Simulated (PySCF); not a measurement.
Two-component Hartree-Fock for Ds⁹⁶⁺ (darmstadtium, charge +96)

Start: [Ne] 3s2 3p2; 3p1/2 filled at m_j = -1/2, +1/2. Calculated with PySCF 2.14 in an even-tempered Gaussian basis (17 s from 47 bohr⁻², ratio 2.4; 15 p from 62 bohr⁻², ratio 2.4; 4 d from 200 bohr⁻², ratio 2.6; 4 f from 300 bohr⁻², ratio 2.6): generalised Hartree-Fock with the X2C-1e Hamiltonian and a Gaussian nucleus; one run each with spin-orbit coupling (SO) switched off, then screened by Boettger's factors.

```csv
spinor shell,electrons,"ε, spin-free (eV)","ε, screened SO (eV)",weight of nominal j (screened SO),"rms radius, screened SO (bohr)"
1s1/2,2,-193723.8,-193398.1,1.000,0.0112
2s1/2,2,-47263.3,-47142.9,1.000,0.0455
2p1/2,2,-38549.4,-46205.2,1.000,0.0372
2p3/2,4,-38549.4,-36234.6,1.000,0.0490
3s1/2,2,-18773.7,-18733.0,1.000,0.112
3p1/2,2,-16354.9,-18405.7,1.000,0.105
```

| quantity | spin-free | screened SO |
| --- | --- | --- |
| E (hartree) | -30481.83862 | -30878.26596 |
| M_J | 0 | 0 |
| ⟨J²⟩ | 2.000 | 0.000 |
| ⟨L²⟩ | 2.000 | 1.436 |
| ⟨S²⟩ | 2.000 | 1.436 |

Breit and QED terms are absent; they matter most for the inner s and p1/2 levels.

Densities and radii are taken from the X2C orbitals without a picture-change correction, which distorts them close to the nucleus.

Without spin-orbit coupling the j labels of p, d and f shells carry no meaning; the spin-free column gives the mean over the occupied spinors of each nl shell.

Of two timed runs behind this, the shorter took 5.8 s of wall time and the longer 10 s, on one thread of AMD EPYC 7R43. The hosts were shared with other jobs, which can slow a run. Work shared with other runs, such as the integrals, isn't counted.
